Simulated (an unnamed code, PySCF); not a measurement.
Reaction (SMILES): C[SiH2]O[SiH3] → C[SiH]O[SiH3] + H atom (the H-Si bond at the site shown breaks; other sites are not compared here)
Structures are relaxed separately at B3LYP-D3(BJ)/def2-TZVP in the unnamed code, one conformer each, not searched for the lowest. Frequencies are from the unnamed code or PySCF.

Property: bond dissociation energy (enthalpy at 298 K, with B3LYP-D3(BJ) rigid-rotor harmonic-oscillator terms), in kcal/mol. Cores are frozen in the correlated levels unless marked. UHF or UKS for open shells. No spin-orbit coupling. Non-relativistic. CBS(X,Y): correlation extrapolated as X^-3; Hartree-Fock from the larger set. [CCSD(T)-MP2]/basis is that difference in the basis named.

```tsv
level	program	bond dissociation energy (kcal/mol)	minus last row
HF/aug-cc-pV(Q+d)Z	unnamed code	74.5	-20.1
SVWN5/def2-TZVPD	unnamed code	96.2	1.6
r2SCAN/def2-TZVPD	unnamed code	88.9	-5.7
SCS-MP2/cc-pV(Q+d)Z	unnamed code	95.2	0.6
CCSD(T)/cc-pVTZ	unnamed code	92.6	-2.0
RI-MP2/CBS(cc-pV(T+d)Z,cc-pV(Q+d)Z)+[CCSD(T)-MP2]/cc-pV(Q+d)Z	unnamed code	94.8	0.2
CCSD(T)/CBS(cc-pV(T+d)Z,cc-pV(Q+d)Z)	unnamed code	94.6	0.0
```
